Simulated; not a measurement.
C6H8, SMILES `[CH2]C(=C)C([CH2])=C` (excited triplet) (charge 0, multiplicity 3). This triplet is an excited state, 0.09 eV above the relaxed singlet at the level frozen-core SC-NEVPT2@CASSCF(2e,2o)/cc-pVTZ.

Cartesian coordinates (Å):
```xyz
14

C      0.3794     1.4278    -1.1439
C      0.1747     0.7294     0.0336
C      0.2835     1.3396     1.2713
C     -0.1747    -0.7294    -0.0336
C     -1.2396    -1.2020     0.7140
C      0.5766    -1.5654    -0.8414
H      0.6415     2.4774    -1.1235
H      0.2649     0.9544    -2.1083
H      0.1515     0.7837     2.1883
H      0.5249     2.3916     1.3477
H     -1.5067    -2.2503     0.6911
H     -1.8412    -0.5405     1.3205
H      0.3403    -2.6188    -0.9153
H      1.4248    -1.1976    -1.4005
```
Charge 0, spin multiplicity 3.

**Question.** Give the natural occupations of the active orbitals, the CASSCF energy and the corrected energy for frozen-core SC-NEVPT2@CASSCF(6e,6o)/cc-pVTZ // B3LYP-D3(BJ)/def2-TZVP.

**Answer.** 
```yaml
natural_occupations: 1.92, 1.90, 1.00, 1.00, 0.11, 0.08
CASSCF energy: -231.8902 Ha
corrected_energy: -232.7843 Ha
```
